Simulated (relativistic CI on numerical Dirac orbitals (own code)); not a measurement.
**Bh⁵⁰⁺: sensitivity of the levels to the model**

Base calculation: Dirac-Coulomb-Breit CI, orbitals from a KLI potential per configuration, model QED, unscaled Slater integrals.

CI space (outside the closed core [Ar] 3d10): 4s2 4p6 4d10 4f11, 4s2 4p6 4d9 4f12, 4s2 4p6 4d10 4f10 5s, 4s2 4p6 4d8 4f13, 4s2 4p6 4d10 4f9 5s2, 4s2 4p5 4d10 4f12, 4s2 4p6 4d10 4f10 5p, 4s2 4p6 4d10 4f9 5s 5p, 4s2 4p6 4d9 4f11 5s, 4s2 4p6 4d10 4f10 5d, 4s2 4p4 4d10 4f13, 4s2 4p6 4d9 4f10 5s2, 4s2 4p6 4d10 4f9 5p2, 4s 4p6 4d10 4f12, 4s2 4p5 4d9 4f13, 4s2 4p6 4d10 4f10 6s, 4p6 4d10 4f13, 4s 4p6 4d9 4f13, 4s 4p5 4d10 4f13, 4s 4p6 4d10 4f11 5s, 4p6 4d10 4f12 5s, 4p6 4d10 4f12 5p. Levels of other configurations are missing.

Variants: (1) valence Slater integrals scaled by 0.9; (2) configuration mixing switched off; (3) Breit term removed. Shifts of the energy above 4s2 4p6 4d10 4f11 4I°_15/2, in cm⁻¹, for the lowest level and the first level of each name with at least 55 % of one term (blank where a level changes its place among those of its configuration and J or its character, or is not in the variant):

| Level | Base | Δ(1) | Δ(2) | Δ(3) |
| --- | --- | --- | --- | --- |
| 4s2 4p6 4d10 4f11 4I°_15/2 | 0 | 0 | 0 | 0 |
| 4s2 4p6 4d10 4f11 2D°_5/2 | 130851 | -11502 | +6481 | -7690 |
| 4s2 4p6 4d10 4f11 4I°_13/2 | 227405 | +1401 | -141 | +4959 |
| 4s2 4p6 4d10 4f11 4F°_7/2 | 285734 | -3955 | +2878 | +665 |
| 4s2 4p6 4d10 4f11 4G°_9/2 | 314215 | -6535 | +3011 | +708 |
| 4s2 4p6 4d10 4f11 2P°_1/2 | 334282 | -8216 | +7028 | -983 |
| 4s2 4p6 4d10 4f11 2I°_13/2 | 341423 | -10013 | +1828 | +6630 |
| 4s2 4p6 4d10 4f11 2L°_17/2 | 357542 | -12525 | -911 | +10767 |
| 4s2 4p6 4d10 4f11 4D°_7/2 | 364460 | -10875 | +4539 | -549 |
| 4s2 4p6 4d10 4f11 2G°_7/2 | 454988 | -20246 | +5026 | +764 |
| 4s2 4p6 4d10 4f11 4I°_11/2 | 478940 | +195 | +761 | +10350 |
| 4s2 4p6 4d10 4f11 2K°_13/2 | 551509 | -7501 | +954 | +13527 |
| 4s2 4p6 4d10 4f11 2L°_15/2 | 584037 | -10946 | -629 | +15691 |
| 4s2 4p6 4d10 4f11 4D°_1/2 | 600100 | -10830 | +5448 | +6118 |

At this charge energies of transitions that change n are usually good to better than 1 %, and those within a shell (Δn = 0) to a few per cent.

Ionisation energy from the two ground configurations alone: base 2790.77 eV; Breit term removed 2791.6 eV.

LS names give the leading component of a level, which can be under half, so a name can repeat, a term be missing and a line seem to break the LS rules.

Timing: 4 timed runs behind this needed 23 to 25 s of wall time each, on one thread (processor not recorded).
